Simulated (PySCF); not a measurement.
C4H4F2O2, SMILES C=C1OC(C(F)F)O1.

The structure is a stationary point at B3LYP-D3(BJ)/def2-SVP. The structure was generated by enumeration, and PubChem lists no compound with its InChIKey, so it may never have been made. One conformer was computed; it need not be the lowest.

These are PBE/def2-TZVP in PySCF values and carry that method's errors.

Gas-phase values at a fixed geometry.

Computed frontier levels, gap, dipole moment:
The highest occupied level is -5.64 eV. The lowest empty level comes out as -0.62 eV, the orbital gap is 5.02 eV and the dipole moment is 0.38 D. The quadrupole, principal values (traceless, Buckingham form, about the centre of nuclear charge) is -3.85, -1.08, 4.92 D·Å.
